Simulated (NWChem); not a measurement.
Isomers of C2H4N2Si, each optimised at PBE0/def2-SVP with NWChem, gas phase unless a solvent is named. Flexible species stand in one conformer each, which need not be the lowest.  Relative energies count from the lowest isomer at each level and are electronic, without zero-point energy, on those geometries.

A: N1[SiH2]N=CC=1
B: N(=C/C#N)/[SiH3]
C: N#C/N=C\[SiH3]
D: [SiH2]1N=CN=C1

```json
[
 {"quantity": "relative energy, PBE0/def2-SVP (kcal/mol)", "A": "0.0", "B": "20.1", "C": "32.8", "D": "…"},
 {"quantity": "relative energy, B3LYP/def2-TZVP (kcal/mol)", "A": "0.0", "B": "14.8", "C": "30.8", "D": "…"},
 {"quantity": "relative energy, r2SCAN/def2-TZVP (kcal/mol)", "A": "0.0", "B": "19.7", "C": "34.5", "D": "…"},
 {"quantity": "relative energy, PW6B95/def2-TZVP (kcal/mol)", "A": "0.0", "B": "18.8", "C": "34.5", "D": "…"},
 {"quantity": "highest harmonic frequency (cm⁻¹), PBE0/def2-SVP", "A": "3112", "B": "3085", "C": "3116", "D": "…"}
]
```

Q: Complete the blanks.

A: 
- relative energy, PBE0/def2-SVP (kcal/mol), D: 11.1
- relative energy, B3LYP/def2-TZVP (kcal/mol), D: 13.0
- relative energy, r2SCAN/def2-TZVP (kcal/mol), D: 13.2
- relative energy, PW6B95/def2-TZVP (kcal/mol), D: 13.0
- highest harmonic frequency (cm⁻¹), PBE0/def2-SVP, D: 3169
